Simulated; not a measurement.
The indium ion In3+, 46 electrons, occupied as [Kr] 4d10 (the NIST ground configuration). All-electron calculation, Dirac Kohn-Sham, BLYP, spin-unpolarised, spherical densities, finite nucleus; Fermi nuclear charge, rms radius 4.6156 fm. Program: a radial shooting solver on a logarithmic mesh with Libxc functionals.

X-ray form factor f0, the Fourier transform of the density (f0(0) = 46):

sin(theta)/lambda (1/angstrom),f0 (electrons)
0.05,45.532
0.1,44.193
0.15,42.159
0.2,39.669
0.25,36.964
0.3,34.249
0.4,29.321
0.5,25.426
0.6,22.535
0.8,18.726
1,16.043
1.25,13.095
1.5,10.518
2,7.123

Run time: the calculation behind this took 0.12 s on one thread of Intel Xeon Platinum 8488C. The host was shared, so the time is rough.
